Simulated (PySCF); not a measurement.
Species: Al(TeMe2)F3, C₂H₆AlF₃Te.
Geometry (PBE0-D3(BJ)/def2-SVP, Å), atoms numbered from 1 in this order:
```xyz
13
C2H6AlF3Te angstrom
Al     0.660    0.857   -1.747
Te     0.580    0.781    0.967
C      0.974   -1.329    0.914
C     -1.552    0.555    0.866
H      0.460   -1.722    0.027
H      0.611   -1.790    1.841
H      2.059   -1.459    0.819
H     -1.757   -0.093    0.005
H     -1.920    0.128    1.806
H     -1.979    1.552    0.701
F      2.262    0.616   -2.129
F     -0.023    2.332   -2.108
F     -0.346   -0.478   -1.940
```

Computed, not measured: TDDFT B3LYP/def2-SVPD, vertical, gas phase, core orbitals frozen in the response, def2 core potentials past Kr in PySCF. Spin–orbit coupling is left out.

Ground-to-excited transition dipoles (e·a0, same axes as the geometry; the sign carries no meaning), for the states with f of 0.002 or more among the lowest 8:

| state | E (eV) | μx | μy | μz |
| --- | --- | --- | --- | --- |
| S2 | 5.955 | -0.098 | -0.129 | 0.328 |
| S3 | 6.414 | -0.049 | -0.084 | -0.977 |
| S4 | 6.843 | 0.590 | -0.443 | 0.011 |
| S5 | 7.272 | 0.144 | 0.195 | 0.075 |
| S6 | 7.330 | 0.280 | 0.366 | -0.218 |
| S7 | 7.631 | -0.100 | 0.077 | -0.004 |
| S8 | 7.641 | -0.065 | -0.095 | -0.756 |

(1) What oscillator strength does each state have?

(2) Which bond between heavy atoms lies closest to the direction of the S3 transition dipole?

(3) What angle do the transition dipoles of S4 and S5 make?

(4) What peak molar absorption coefficient would the strongest computed level give as a lone Gaussian band 0.3 eV wide at half height?

## Answers

(1) f = (2/3) ΔE |μ|² with ΔE in hartree (27.2114 eV).

```tsv
state	|μ|² (au)	|μ| (D)	f
S2	0.134	0.93	0.020
S3	0.963	2.49	0.151
S4	0.545	1.88	0.091
S5	0.064	0.64	0.011
S6	0.260	1.30	0.047
S7	0.016	0.32	0.003
S8	0.585	1.94	0.109
```

(2) Al1–Te2, at 8° from it; next Al1–F13 at 78°.

(3) |cos θ| = |μa·μb| / (|μa| |μb|) = 0.00, so θ ≈ 90° (taken between 0 and 90°, since the signs are arbitrary).

(4) ε(max) = 2.175×10⁸ f / FWHM, with the width in cm⁻¹. S3: 2.175×10⁸ × 0.1514 / 2420 ≈ 14000 L mol⁻¹ cm⁻¹.

All these states lie below the vertical ionisation energy of 9.99 eV (ΔSCF).

Time: 3.2 min of wall time (grids of density and orbitals included); peak memory 1.1 GiB. Hardware: one thread, Intel Xeon at 2.70 GHz (x86_64), shared host.
